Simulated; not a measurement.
Isomers of C$_{2}$H$_{7}$NSi$_{2}$, relaxed with PBE0-D4/def2-TZVP; electronic energies, one conformer each and not always the lowest. Functionals use def2-TZVPP; CBS adds triple-zeta CCSD(T) − MP2 to the MP2 limit of def2-TZVPP and def2-QZVPP.

Question: Order them by energy at frozen-core CCSD(T)/CBS, lowest first. (An estimate is asked.)
A. `[SiH3]C1=CN1[SiH3]`
B. `[SiH3]/N=C1\C[SiH2]1`
C. `NC#C[SiH2][SiH3]`
D. `CC1=N[SiH2][SiH2]1`
E. `C1=N[SiH2]C[SiH2]1`
F. `C[SiH2][SiH]1C=N1`
G. `NC1=C[SiH]1[SiH3]`

Answer: E (0.0 kcal/mol), D (23.3 kcal/mol), F (35.7 kcal/mol), C (46.4 kcal/mol), G (48.7 kcal/mol), B (52.1 kcal/mol), A (83.1 kcal/mol).

Question: How do B2PLYP, PBE-D4, ωB97M-V, PBE0-D4 place them (kcal/mol, against `C1=N[SiH2]C[SiH2]1`)? (An estimate is asked.)

Answer: Computed: 
```csv
isomer,B2PLYP,PBE-D4,ωB97M-V,PBE0-D4
`CC1=N[SiH2][SiH2]1`,22.7,19.4,24.1,21.1
`[SiH3]/N=C1\C[SiH2]1`,49.6,47.2,51.5,50.4
`C[SiH2][SiH]1C=N1`,34.8,31.1,36.7,34.3
`NC#C[SiH2][SiH3]`,43.0,43.2,47.9,45.5
`[SiH3]C1=CN1[SiH3]`,81.6,81.4,84.7,85.2
`NC1=C[SiH]1[SiH3]`,47.0,40.6,48.4,42.9
```

Wall-clock times of runs on species here (12 atoms): PBE-D4/def2-TZVPP single point (7 runs), 1.6 to 2.9 s each; PBE0-D4/def2-TZVP vibrational analysis, 2.7 min. They ran on 4 threads of various Arm Neoverse and Intel Xeon processors. The hosts were shared, so the times are rough. The program was a development build.
